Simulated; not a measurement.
`[Cl][Ga]([Cl])[SeH]` + `N=CCl` → `N=C(Cl)[SeH]` + `[Cl][GaH][Cl]`  (formal exchange of groups at the Se–Ga bond)

Gas-phase electronic energies from the program, PBE0-D4/def2-TZVP geometries. CCSD(T)/CBS is the MP2 limit (def2-TZVPP, def2-QZVPP) plus CCSD(T) − MP2 in def2-TZVPP, frozen cores. This one scheme is used for every species. Functionals use def2-TZVPP. For Ga, Se outer-core shells are correlated without core-valence functions, which leaves a few kJ/mol of doubt a bond. Scalar relativity is left out up to krypton. One conformer a species, not always the lowest.

CCSD(T)/CBS gives +139.2 kJ/mol.

Q: Another level gave +126.8 kJ/mol. Which?
A. r2SCAN-D4/def2-TZVPP
B. PBE/def2-TZVPP
C. ωB97M-V/def2-TZVPP
D. BHLYP-D4/def2-TZVPP

A: B. PBE 126.8, ωB97M-V 135.5, BHLYP-D4 145.7, r2SCAN-D4 131.4 kJ/mol.

Q: What do rigid-rotor, harmonic-oscillator terms from PBE0-D4/def2-TZVP frequencies (298.15 K, 1 bar) make of the CCSD(T)/CBS value? (Best estimate.)

A: Computed: ΔZPE = -9.3 kJ/mol, ΔH = +128.8 kJ/mol, ΔS = -7 J/(mol·K), ΔG = +131.0 kJ/mol.

Largest T1 diagnostic among the species: 0.012.

From r2SCAN to r2SCAN0 (25 % exact exchange), in def2-TZVPP and without D4, ΔE moves by +7.8 kJ/mol. At CCSD(T), def2-SVP lies +6.5 kJ/mol from the extrapolated value and def2-TZVPP −0.6 kJ/mol. Leaving LDA and LC-ωPBE aside and taking each functional with its dispersion term where it has one, the values, not all of them listed here, spread over 23.6 kJ/mol, from revPBE-D4 to BHLYP-D4. LDA lies −7.3 kJ/mol from PBE without D4.

CCSD(T)/CBS has its own doubt, a few kJ/mol and more with outer-core shells, so smaller differences from it don't rank the levels.

Wall times of runs on species here (4 to 6 atoms): revPBE-D4/def2-TZVPP single point (4 runs), 0.95 to 2.5 s each; PBE0-D4/def2-TZVPP single point (4 runs), 1.2 to 4 s each; wB97M-V/def2-TZVPP single point (4 runs), 4.7 to 14 s each; PBE0-D4/def2-TZVP vibrational analysis (4 runs), 28 s to 2.1 min each. They ran on 2 to 4 threads of Arm Neoverse V1 or Arm Neoverse V2 (where recorded). Some hosts were shared with other jobs. The program was a development build.
